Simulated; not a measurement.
The gradient vanishes at this geometry of S(SiH3)2 (point group C2).

```xyz
9

S      0.0000     1.3722     0.0000
Si     0.0948    -0.0360     1.6107
H     -1.1994    -0.7269     1.7792
H      1.1440    -1.0445     1.3512
H      0.4185     0.7379     2.8233
Si    -0.0948    -0.0360    -1.6107
H      1.1994    -0.7269    -1.7792
H     -1.1440    -1.0445    -1.3512
H     -0.4185     0.7379    -2.8233
```
Charge 0, spin multiplicity 1.

Task: Is this stationary point a minimum or a saddle point for frozen-core MP2/def2-TZVP, restricted as run? Give the evidence from the Hessian.

Result: Minimum. Modes (cm⁻¹): 52, 94, 139, 500, 526, 620 (the lowest ones).
